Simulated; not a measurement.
Species: Fl. Configuration: [Rn] 5f14 6d10 7s2 7p2 (a chosen configuration; the ground configuration is not known). Calculated with a radial shooting solver on a logarithmic mesh with Libxc functionals: Dirac Kohn-Sham, PBEsol, spin-unpolarised, spherical densities, finite nucleus; open shells fill j = l - 1/2 first; Fermi nuclear charge, rms radius 6.1 fm (estimated from 0.836 A^(1/3) + 0.57 fm).

Normalised radial functions P(r) = r R(r) (large component), r in bohr:

```
   r/bohr * 7p3/2 (the largest magnitude, 0.512, reaches the edge; | marks zero)
0.0004402                             *
0.0007229                             *
 0.001187                             *
 0.001965                             *
 0.003227                             *
 0.005299                             |*
 0.008702                             |*
   0.0144                             | *
  0.02365                             |  *
  0.03884                             |*
  0.06379                           * |
   0.1056                          *  |
   0.1734                             |   *
   0.2847                             *
   0.4676                      *      |
    0.774                             |       *
    1.271                             |    *
    2.087          *                  |
    3.427  *                          |
    5.673           *                 |
    9.316                       *     |
     15.3                            *|
```

7p3/2 (empty): eigenvalue -1.351 eV, 5 radial nodes at r = 0.0474, 0.131, 0.290, 0.606, 1.41 bohr, <r> = 4.37 bohr, 90 % of the charge inside 6.92 bohr.

The calculation behind this took 0.25 s (wall time) on one thread (processor not recorded).
